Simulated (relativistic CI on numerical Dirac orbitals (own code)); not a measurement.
Calculated at this level of theory: Dirac-Coulomb-Breit CI, orbitals from a KLI potential per configuration, QED by a radiative potential, unscaled Slater integrals (own radial code, finite nucleus).

Configurations in the expansion (outside the closed core 1s2): 2s, 2p, 3s, 3p, 3d, 4s, 4p, 4d, 4f, 5s, 5p, 5d, 5f, 5g, 6s, 6p, 6d. Levels of other configurations are missing.

At this charge energies of transitions that change n are usually good to better than 1 %, and those within a shell (Δn = 0) to a few per cent.

Outline of the computed level scheme of Ts CXV. Lowest level of each configuration: 2s 2S_1/2 at 0.0 eV; 2p 2P°_1/2 at 174.8 eV; 3s 2S_1/2 at 36599.8 eV; 3p 2P°_1/2 at 36621.2 eV; 3d 2D_3/2 at 41130.5 eV; 4s 2S_1/2 at 48632.3 eV; 4p 2P°_1/2 at 48637.7 eV; 4d 2D_3/2 at 50492.5 eV; 4f 2F°_5/2 at 50873.8 eV.

Some strong electric-dipole decays among the lowest 15 levels: 3d 2D_3/2 → 2p 2P°_1/2 (1.2e+16 s⁻¹); 3d 2D_5/2 → 2p 2P°_3/2 (1.1e+16 s⁻¹); 3p 2P°_1/2 → 2s 2S_1/2 (7.9e+15 s⁻¹); 4d 2D_3/2 → 2p 2P°_1/2 (5.0e+15 s⁻¹); 4d 2D_5/2 → 2p 2P°_3/2 (3.6e+15 s⁻¹); 3s 2S_1/2 → 2p 2P°_3/2 (3.0e+15 s⁻¹); 4p 2P°_1/2 → 2s 2S_1/2 (3.0e+15 s⁻¹); 4f 2F°_5/2 → 3d 2D_3/2 (2.4e+15 s⁻¹).

Run time: the calculation behind this took 1.4 s on one thread (processor not recorded).
